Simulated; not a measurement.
Q: These are the eigenvalues of the occupied orbitals of an atom or ion with whole-number occupations (hartree). All-electron calculation, scalar-relativistic Kohn-Sham, PBEsol, spin-polarised, spherical densities, finite nucleus; Fermi nuclear charge, rms radius of each element as measured or else 0.836 A^(1/3) + 0.57 fm. Program: a radial shooting solver on a logarithmic mesh with Libxc functionals.

orbital  eigenvalue
1s down   -5248.137
1s up     -5248.137
2s up     -1022.873
2s down   -1022.871
2p up     -824.5456
2p down   -824.5440
3s up     -272.9699
3s down   -272.9299
3p up     -218.9437
3p down   -218.9013
3d up     -177.9116
3d down   -177.8777
4s up     -80.56959
4s down   -80.54362
4p up     -62.96012
4p down   -62.93733
4d up     -47.32578
4d down   -47.30002
4f up     -31.53778
4f down   -31.49861
5s up     -26.53580
5s down   -26.41579
5p up     -20.79712
5p down   -20.64947
5d up     -15.29091
5d down   -15.12455
6s up     -11.38222
6s down   -11.22483
5f up      -9.97934

Which element is it, and in what charge state? The configuration may be excited. Open shells, if any, are filled with parallel spins first.

A: Z = 100, fermium, charge +15: Fm15+ in [Hg] 5f5. The list shows which subshells hold electrons but not how many an open one holds; the 1s level, -5248.1 hartree, gives Z - s = 102.5 by -(Z - s)^2/2, which with screening and relativity narrows Z to a few neighbours, and the depths of the outer levels then fix element, charge and occupations together.

Cost: the run behind this needed 0.33 s (wall time) on one thread (processor not recorded).
